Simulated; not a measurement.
Values are calculated unless marked as measured or tabulated.
All-electron atom: Po44+ in [Kr] 4d4. Code: a radial shooting solver on a logarithmic mesh with Libxc functionals. Model: non-relativistic Kohn-Sham, PBE, spin-polarised, spherical densities, point nucleus; open shells are filled with parallel spins first (spin-orbit coupling, left out, can overturn this in heavy ions); relativity is left out, which matters for an element this heavy.

Normalised radial functions P(r) = r R(r), r in bohr:

```
   r/bohr * 4s up, o 4s down (the largest magnitude, 1.98, reaches the edge; | marks zero, & curves that meet)
 0.001759                             |  &
 0.002236                             |   &
 0.002842                             |   &
 0.003613                             |    &
 0.004593                             |     &
 0.005839                             |      &
 0.007423                             |      &
 0.009437                             |      &
    0.012                             |      &
  0.01525                             |    &
  0.01939                             |  &
  0.02465                            &|
  0.03158                       &     |
  0.04015                   &         |
  0.05104                 &           |
  0.06489                    &        |
  0.08249                           & |
   0.1049                             |        &
   0.1333                             |               &
   0.1695                             |             &
   0.2154                             |&
   0.2739            &                |
   0.3482  &                          |
   0.4426      &                      |
   0.5626                 &           |
   0.7153                         &   |
   0.9093                            &|
    1.156                             &
```

4s up: eigenvalue -2523.5 eV, 3 radial nodes at r = 0.0229, 0.0858, 0.218 bohr, <r> = 0.371 bohr, 90 % of the charge inside 0.522 bohr. 4s down: eigenvalue -2510.9 eV, 3 radial nodes at r = 0.0229, 0.0858, 0.218 bohr, <r> = 0.372 bohr, 90 % of the charge inside 0.523 bohr.

Time and hardware: the run behind this took 0.13 s of wall time on one thread (processor not recorded).
